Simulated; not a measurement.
Problem. Coherent X-ray form factor from a spherical all-electron density. Calculated with a radial shooting solver on a logarithmic mesh with Libxc functionals: scalar-relativistic Kohn-Sham, PBEsol, spin-unpolarised, spherical densities, finite nucleus; Fermi nuclear charge, rms radius of each element as measured or else 0.836 A^(1/3) + 0.57 fm.

sin(theta)/lambda (1/angstrom)  f0 (electrons)
0.05                                    93.292
0.1                                     91.255
0.15                                    88.129
0.2                                     84.246
0.25                                    79.959
0.3                                     75.576
0.4                                     67.350
0.5                                     60.404
0.6                                     54.700
0.8                                     45.856
1                                       39.203
1.25                                    32.862
1.5                                     27.834
2                                       20.256

The species is in the configuration that NIST lists as its ground one. Which atom or ion scatters so?

Solution. The fermium ion Fm6+, [Rn] 5f8. Extrapolating in s^2 from the first two rows gives f0(0) = 94.0, near the electron count 94; among species with that count, the fall with angle is slower the higher Z, and the table is that of Z = 100; from so few rows the species is fixed only to a neighbour or two.

The run behind this needed 0.23 s (wall time) on one thread (processor not recorded).
